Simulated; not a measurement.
The structure below was handed to an optimiser as a first guess. F2H4Si3, drawn as F[SiH2][Si@H](F)[SiH].

```xyz
9

F     -1.4809    -1.4156     0.9710
F      0.8059     1.8710    -1.3391
Si     2.3420    -0.4751     0.2373
Si     0.5670     0.8563    -0.0139
Si    -1.2489    -0.3975    -0.3529
H      2.1155    -1.3727     1.3797
H      0.3837     1.6657     1.1999
H     -1.0622    -1.2060    -1.5667
H     -2.4221     0.4738    -0.5154
```
Charge 0, spin multiplicity 1.

The numbers are results of PBE0/def2-TZVP, restricted, not measurements.

After 8 energy evaluations the energy has fallen by 15.1 kcal/mol and the intended bonds are there. The end point (C1): minimum.

Final geometry:
Bonds (Å): F1–Si5 1.606, F2–Si4 1.617, Si3–Si4 2.349, Si3–H6 1.532, Si4–Si5 2.368, Si4–H7 1.495, Si5–H8 1.486, Si5–H9 1.486; angles (°): Si4–Si3–H6 82.2, F2–Si4–Si3 116.1, F2–Si4–Si5 106.1, F2–Si4–H7 107.0, Si3–Si4–Si5 110.8, Si3–Si4–H7 108.8, Si5–Si4–H7 107.8, F1–Si5–Si4 108.2, F1–Si5–H8 107.7, F1–Si5–H9 108.2, Si4–Si5–H8 112.1, Si4–Si5–H9 111.7, H8–Si5–H9 108.9.

Another start of this set ends 24.5 kcal/mol lower at this level (F[Si]1(F)[SiH2][SiH2]1; C2v). Bonds are judged by distance (1.2 times the sum of covalent radii, 1.32 for bridging hydrogen, 1.5 where pieces are held stiffly; atoms across a flat four-ring of two O, N, S or halogen bridges, and doubly bridged s-block atoms, are not joined).
